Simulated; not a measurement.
Values are calculated unless marked as measured or tabulated.
Ni XVII, 12 electrons, occupied as [Ne] 3s2 (the NIST ground configuration). Level of theory: scalar-relativistic Kohn-Sham, r2SCAN, spin-polarised, spherical densities, finite nucleus; meta-GGA in the generalised Kohn-Sham scheme; Fermi nuclear charge, rms radius 3.7757 fm (a radial shooting solver on a logarithmic mesh with Libxc functionals).

Unscreened Slater integrals over Kohn-Sham orbitals (eV). They are taken over the spin-up orbitals.

F0(3s,3s): 39.460
F0(3s,2p): 51.697
G1(3s,2p): 5.0998
F0(3s,2s): 50.706
G0(3s,2s): 4.0562
F0(2p,2p): 117.25
F2(2p,2p): 55.499
F0(2p,2s): 107.97
G1(2p,2s): 62.112
F0(2s,2s): 102.01

The run behind this took 0.12 s of wall time on one thread (processor not recorded).
